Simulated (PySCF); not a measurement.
PySCF input file for CH₅O, SMILES C[OH2+], charge +1, PBE/def2-TZVPD. Coordinates come from a B3LYP-D3(BJ)/def2-TZVP optimisation. The isomer is the one that the SMILES or the coordinates give; other isomers of the formula were not compared.

```python
import numpy as np
from pyscf import gto, scf, dft, lo
from pyscf.data import radii
from pyscf.prop.polarizability import rks as pol

mol = gto.M(
    atom='''
    C    -0.79683406   -0.01800754   -0.00000000
    O     0.71864553    0.08664370    0.00000000
    H    -1.10432982    0.50540524    0.89846570
    H    -1.10432983    0.50540525   -0.89846568
    H    -1.06306519   -1.07013768   -0.00000001
    H     1.15178248   -0.26288858    0.80224671
    H     1.15178247   -0.26288857   -0.80224673
    ''',
    basis='def2-TZVPD',
    charge=1,
    spin=0,
    symmetry=True,
    max_memory=1600,
    verbose=4,
)
mf = dft.RKS(mol, xc='pbe').density_fit(auxbasis='def2-universal-jkfit')
mf.grids.level = 3
mf.conv_tol = 1e-10
mf.max_cycle = 100
mf.kernel()
mf.analyze()

# [left out here: the lines that compute and print the populations, bond orders and multipoles]
```

Output:

```
PySCF version 2.14.0

[INPUT] verbose = 4
[INPUT] num. atoms = 7
[INPUT] num. electrons = 18
[INPUT] charge = 1
[INPUT] spin (= nelec alpha-beta = 2S) = 0
[INPUT] symmetry True subgroup None
[INPUT] Mole.unit = angstrom
[INPUT] Symbol           X                Y                Z      unit          X                Y                Z       unit  Magmom
[INPUT]  1 C     -0.796834060000  -0.018007540000   0.000000000000 AA   -1.505798140125  -0.034029318777   0.000000000000 Bohr   0.0
[INPUT]  2 O      0.718645530000   0.086643700000   0.000000000000 AA    1.358043232343   0.163732863419   0.000000000000 Bohr   0.0
[INPUT]  3 H     -1.104329820000   0.505405240000   0.898465700000 AA   -2.086880910990   0.955077485520   1.697854105316 Bohr   0.0
[INPUT]  4 H     -1.104329830000   0.505405250000  -0.898465680000 AA   -2.086880929887   0.955077504417  -1.697854067521 Bohr   0.0
[INPUT]  5 H     -1.063065190000  -1.070137680000  -0.000000010000 AA   -2.008902061659  -2.022267130777  -0.000000018897 Bohr   0.0
[INPUT]  6 H      1.151782480000  -0.262888580000   0.802246710000 AA    2.176553442272  -0.496787417476   1.516026566233 Bohr   0.0
[INPUT]  7 H      1.151782470000  -0.262888570000  -0.802246730000 AA    2.176553423375  -0.496787398579  -1.516026604028 Bohr   0.0

nuclear repulsion = 45.6783853430567
point group symmetry = Cs
symmetry origin: [-9.94592759e-10  1.98918541e-09 -9.94592701e-10]
symmetry axis x: [ 1.00000000e+00  2.14295670e-09 -1.55251912e-09]
symmetry axis y: [ 2.14295672e-09 -1.00000000e+00  8.66671464e-09]
symmetry axis z: [1.55251910e-09 8.66671454e-09 1.00000000e+00]
num. orbitals of irrep A' = 77
num. orbitals of irrep A" = 45
number of shells = 52
number of NR pGTOs = 162
number of NR cGTOs = 122
basis = def2-TZVPD
ecp = {}


[settings echo left out]
init E= -116.228524993224
HOMO (A') = -0.389966279941977  LUMO (A') = -0.0681987875380798  gap/eV = 8.75574
cycle= 1 E= -115.898786954337  delta_E= 0.33  |g|= 0.404  |ddm|= 1.62
[...]
MO #25 (A' #18), energy= 0.0380473402544762 occ= 0
MO #26 (A" #8), energy= 0.0467885746198246 occ= 0
MO #27 (A' #19), energy= 0.073407813331283 occ= 0
MO #28 (A' #20), energy= 0.0767228281774262 occ= 0
MO #29 (A" #9), energy= 0.0864163705595734 occ= 0
MO #30 (A' #21), energy= 0.0931926214958227 occ= 0
MO #31 (A" #10), energy= 0.0969724653791915 occ= 0
MO #32 (A' #22), energy= 0.126315835881018 occ= 0
MO #33 (A' #23), energy= 0.135410338417623 occ= 0
MO #34 (A" #11), energy= 0.160809304344377 occ= 0
MO #35 (A" #12), energy= 0.166415897126335 occ= 0
MO #36 (A' #24), energy= 0.178545583190443 occ= 0
MO #37 (A' #25), energy= 0.191270126384423 occ= 0
MO #38 (A" #13), energy= 0.199490431375127 occ= 0
MO #39 (A' #26), energy= 0.20313968154524 occ= 0
MO #40 (A" #14), energy= 0.219706311869013 occ= 0
MO #41 (A' #27), energy= 0.241554818308991 occ= 0
MO #42 (A" #15), energy= 0.255459002631702 occ= 0
MO #43 (A' #28), energy= 0.280617172180563 occ= 0
MO #44 (A" #16), energy= 0.300344804434948 occ= 0
MO #45 (A' #29), energy= 0.308659980540388 occ= 0
MO #46 (A' #30), energy= 0.315193920418916 occ= 0
MO #47 (A' #31), energy= 0.364882171259687 occ= 0
MO #48 (A" #17), energy= 0.388652589152382 occ= 0
MO #49 (A' #32), energy= 0.426162480045168 occ= 0
MO #50 (A' #33), energy= 0.448955934658375 occ= 0
MO #51 (A" #18), energy= 0.473475226365297 occ= 0
MO #52 (A' #34), energy= 0.481479348856841 occ= 0
MO #53 (A' #35), energy= 0.503000546393672 occ= 0
MO #54 (A" #19), energy= 0.523544219476924 occ= 0
MO #55 (A' #36), energy= 0.57950384529963 occ= 0
MO #56 (A' #37), energy= 0.626213873001241 occ= 0
MO #57 (A" #20), energy= 0.696918223734077 occ= 0
MO #58 (A' #38), energy= 0.719931790811323 occ= 0
MO #59 (A" #21), energy= 0.738117648595266 occ= 0
MO #60 (A' #39), energy= 0.785162320404183 occ= 0
MO #61 (A' #40), energy= 0.843460745248045 occ= 0
MO #62 (A' #41), energy= 0.86711710150766 occ= 0
MO #63 (A" #22), energy= 0.891467012785691 occ= 0
MO #64 (A" #23), energy= 1.24228095290342 occ= 0
MO #65 (A' #42), energy= 1.26498102804504 occ= 0
MO #66 (A" #24), energy= 1.29332309002993 occ= 0
MO #67 (A" #25), energy= 1.33045743403603 occ= 0
MO #68 (A' #43), energy= 1.34185803597948 occ= 0
MO #69 (A' #44), energy= 1.42074910433906 occ= 0
MO #70 (A' #45), energy= 1.43967177998735 occ= 0
MO #71 (A" #26), energy= 1.44258740626825 occ= 0
MO #72 (A' #46), energy= 1.49242594401136 occ= 0
MO #73 (A" #27), energy= 1.5799343921751 occ= 0
MO #74 (A" #28), energy= 1.61965797867943 occ= 0
MO #75 (A' #47), energy= 1.63504253915453 occ= 0
MO #76 (A' #48), energy= 1.73874759945951 occ= 0
MO #77 (A' #49), energy= 1.80193445945596 occ= 0
MO #78 (A' #50), energy= 1.87774706519691 occ= 0
MO #79 (A" #29), energy= 1.98204237104402 occ= 0
MO #80 (A' #51), energy= 2.00182637160843 occ= 0
MO #81 (A" #30), energy= 2.07040504403193 occ= 0
MO #82 (A" #31), energy= 2.08895284447134 occ= 0
MO #83 (A' #52), energy= 2.09021001932917 occ= 0
MO #84 (A' #53), energy= 2.1620382236785 occ= 0
MO #85 (A' #54), energy= 2.22019257252918 occ= 0
MO #86 (A' #55), energy= 2.29163876077806 occ= 0
MO #87 (A" #32), energy= 2.36286276317812 occ= 0
MO #88 (A' #56), energy= 2.36863572252095 occ= 0
MO #89 (A' #57), energy= 2.46875914482142 occ= 0
MO #90 (A" #33), energy= 2.50803589737218 occ= 0
MO #91 (A' #58), energy= 2.54215049614469 occ= 0
MO #92 (A" #34), energy= 2.55386279964115 occ= 0
MO #93 (A' #59), energy= 2.66007587080405 occ= 0
MO #94 (A' #60), energy= 2.83384894153553 occ= 0
MO #95 (A" #35), energy= 2.85940801809859 occ= 0
MO #96 (A' #61), energy= 2.91809685659846 occ= 0
MO #97 (A" #36), energy= 3.02223654135988 occ= 0
MO #98 (A' #62), energy= 3.02656264895838 occ= 0
MO #99 (A" #37), energy= 3.10593146790273 occ= 0
MO #100 (A' #63), energy= 3.22098459835276 occ= 0
MO #101 (A' #64), energy= 3.25051350940258 occ= 0
MO #102 (A" #38), energy= 3.3314297644883 occ= 0
MO #103 (A' #65), energy= 3.41220763793858 occ= 0
MO #104 (A" #39), energy= 3.73862965951029 occ= 0
MO #105 (A' #66), energy= 3.93021371644179 occ= 0
MO #106 (A" #40), energy= 3.9446023267976 occ= 0
MO #107 (A' #67), energy= 4.1086254887901 occ= 0
MO #108 (A' #68), energy= 4.29709316544149 occ= 0
MO #109 (A' #69), energy= 4.9322233368056 occ= 0
MO #110 (A" #41), energy= 5.03303713401701 occ= 0
MO #111 (A' #70), energy= 5.20183463578515 occ= 0
MO #112 (A" #42), energy= 5.29231171928979 occ= 0
MO #113 (A' #71), energy= 5.29256910004557 occ= 0
MO #114 (A" #43), energy= 5.57262549782832 occ= 0
MO #115 (A' #72), energy= 5.91066029426797 occ= 0
MO #116 (A" #44), energy= 6.14314180864597 occ= 0
MO #117 (A' #73), energy= 6.21350493265762 occ= 0
MO #118 (A' #74), energy= 6.55472698023569 occ= 0
MO #119 (A' #75), energy= 6.67618985936548 occ= 0
MO #120 (A" #45), energy= 6.73502804149897 occ= 0
MO #121 (A' #76), energy= 21.7934777240995 occ= 0
MO #122 (A' #77), energy= 43.2286766965674 occ= 0
 ** Mulliken pop on meta-lowdin orthogonal AOs  **
 ** Mulliken pop  **
pop of  0 C 1s            1.99985
pop of  0 C 2s            1.07554
pop of  0 C 3s            0.00298
pop of  0 C 4s            0.00100
pop of  0 C 5s            0.00019
pop of  0 C 6s            0.00020
pop of  0 C 2px           0.60853
pop of  0 C 2py           1.20174
pop of  0 C 2pz           1.21965
pop of  0 C 3px           0.00324
pop of  0 C 3py           0.00363
pop of  0 C 3pz           0.00356
pop of  0 C 4px           0.00055
pop of  0 C 4py           0.00033
pop of  0 C 4pz           0.00040
pop of  0 C 3dxy          0.00113
pop of  0 C 3dyz          0.00144
pop of  0 C 3dz^2         0.00199
pop of  0 C 3dxz          0.00002
pop of  0 C 3dx2-y2       0.00256
pop of  0 C 4dxy          0.00024
pop of  0 C 4dyz          0.00028
pop of  0 C 4dz^2         0.00015
pop of  0 C 4dxz          0.00128
pop of  0 C 4dx2-y2       0.00022
pop of  0 C 5dxy          0.00002
pop of  0 C 5dyz          0.00034
pop of  0 C 5dz^2         0.00022
pop of  0 C 5dxz          0.00089
pop of  0 C 5dx2-y2       0.00043
pop of  0 C 4f-3          0.00017
pop of  0 C 4f-2          0.00006
pop of  0 C 4f-1          0.00118
pop of  0 C 4f+0          0.00001
pop of  0 C 4f+1          0.00032
pop of  0 C 4f+2          0.00001
pop of  0 C 4f+3          0.00049
pop of  1 O 1s            1.99993
pop of  1 O 2s            1.52015
pop of  1 O 3s            0.00128
pop of  1 O 4s            0.00100
pop of  1 O 5s            0.00050
pop of  1 O 6s            0.00037
pop of  1 O 2px           1.41079
pop of  1 O 2py           1.88698
pop of  1 O 2pz           1.42411
pop of  1 O 3px           0.00337
pop of  1 O 3py           0.00185
pop of  1 O 3pz           0.00572
pop of  1 O 4px           0.00023
pop of  1 O 4py           0.00073
pop of  1 O 4pz           0.00083
pop of  1 O 5px           0.00058
pop of  1 O 5py           0.00036
pop of  1 O 5pz           0.00010
pop of  1 O 3dxy          0.00211
pop of  1 O 3dyz          0.00335
pop of  1 O 3dz^2         0.00139
pop of  1 O 3dxz          0.00115
pop of  1 O 3dx2-y2       0.00188
pop of  1 O 4dxy          0.00018
pop of  1 O 4dyz          0.00013
pop of  1 O 4dz^2         0.00011
pop of  1 O 4dxz          0.00021
pop of  1 O 4dx2-y2       0.00029
pop of  1 O 5dxy          0.00017
pop of  1 O 5dyz          0.00018
pop of  1 O 5dz^2         0.00028
pop of  1 O 5dxz          0.00106
pop of  1 O 5dx2-y2       0.00013
pop of  1 O 4f-3          0.00015
pop of  1 O 4f-2          0.00017
pop of  1 O 4f-1          0.00037
pop of  1 O 4f+0          0.00007
pop of  1 O 4f+1          0.00044
pop of  1 O 4f+2          0.00007
pop of  1 O 4f+3          0.00019
pop of  2 H 1s            0.79671
pop of  2 H 2s            0.00584
pop of  2 H 3s            0.00383
pop of  2 H 2px           0.00066
pop of  2 H 2py           0.00059
pop of  2 H 2pz           0.00082
pop of  2 H 3px           0.00068
pop of  2 H 3py           0.00092
pop of  2 H 3pz           0.00054
pop of  3 H 1s            0.79671
pop of  3 H 2s            0.00584
pop of  3 H 3s            0.00383
pop of  3 H 2px           0.00066
pop of  3 H 2py           0.00059
pop of  3 H 2pz           0.00082
pop of  3 H 3px           0.00068
pop of  3 H 3py           0.00092
pop of  3 H 3pz           0.00054
pop of  4 H 1s            0.81056
pop of  4 H 2s            0.00537
pop of  4 H 3s            0.00370
pop of  4 H 2px           0.00062
pop of  4 H 2py           0.00124
pop of  4 H 2pz           0.00036
pop of  4 H 3px           0.00057
pop of  4 H 3py           0.00031
pop of  4 H 3pz           0.00113
pop of  5 H 1s            0.55349
pop of  5 H 2s            0.00671
pop of  5 H 3s            0.00717
pop of  5 H 2px           0.00065
pop of  5 H 2py           0.00120
pop of  5 H 2pz           0.00147
pop of  5 H 3px           0.00116
pop of  5 H 3py           0.00057
pop of  5 H 3pz           0.00116
pop of  6 H 1s            0.55349
pop of  6 H 2s            0.00671
pop of  6 H 3s            0.00717
pop of  6 H 2px           0.00065
pop of  6 H 2py           0.00120
pop of  6 H 2pz           0.00147
pop of  6 H 3px           0.00116
pop of  6 H 3py           0.00057
pop of  6 H 3pz           0.00116
 [note: PySCF takes these on meta-Lowdin orbitals]
 ** Mulliken atomic charges  **
charge of    0C =     -0.13486
charge of    1O =     -0.27297
charge of    2H =      0.18940
charge of    3H =      0.18940
charge of    4H =      0.17614
charge of    5H =      0.42644
charge of    6H =      0.42644

WARN: System has nonzero charge 1; the dipole moment is origin-dependent.
Location of origin: [0. 0. 0.]

Dipole moment(X, Y, Z, Debye):  1.44221, -1.14898, -0.00000
Mulliken charges [-0.3867 -0.2423  0.2631  0.2631  0.2986  0.4021  0.4021] spin [0. 0. 0. 0. 0. 0. 0.]
lowdin charges [0.0945 0.1626 0.1182 0.1182 0.1142 0.1961 0.1961] spin [0. 0. 0. 0. 0. 0. 0.]
meta_lowdin charges [-0.1349 -0.273   0.1894  0.1894  0.1761  0.4264  0.4264] spin [0. 0. 0. 0. 0. 0. 0.]
IAO charges [-0.2345 -0.3274  0.226   0.226   0.2114  0.4493  0.4493] spin [0. 0. 0. 0. 0. 0. 0.]
bond order C1-O2: Mayer 0.737, Wiberg (Lowdin) 1.532
bond order C1-H3: Mayer 0.923, Wiberg (Lowdin) 0.859
bond order O2-H3: Mayer 0.029, Wiberg (Lowdin) 0.161
bond order C1-H4: Mayer 0.923, Wiberg (Lowdin) 0.859
bond order O2-H4: Mayer 0.029, Wiberg (Lowdin) 0.161
bond order H3-H4: Mayer 0.025, Wiberg (Lowdin) 0.102
bond order C1-H5: Mayer 0.907, Wiberg (Lowdin) 0.864
bond order O2-H5: Mayer 0.037, Wiberg (Lowdin) 0.155
bond order H3-H5: Mayer 0.024, Wiberg (Lowdin) 0.102
bond order H4-H5: Mayer 0.024, Wiberg (Lowdin) 0.102
bond order C1-H6: Mayer 0.001, Wiberg (Lowdin) 0.117
bond order O2-H6: Mayer 0.839, Wiberg (Lowdin) 1.000
bond order C1-H7: Mayer 0.001, Wiberg (Lowdin) 0.117
bond order O2-H7: Mayer 0.839, Wiberg (Lowdin) 1.000
dipole / D [ 1.4422 -1.149  -0.    ] traceless quadrupole (Buckingham) / D A [[ 4.6106 -2.4897 -0.    ]
 [-2.4897 -4.7741  0.    ]
 [-0.      0.      0.1635]]
ESP charges [-0.1646 -0.3994  0.2176  0.2176  0.165   0.4819  0.4819]
Isotropic polarizability 17.7816865537
Polarizability anisotropy 3.36717671768
```

The run converged.

Cost: very roughly 12 core-seconds.
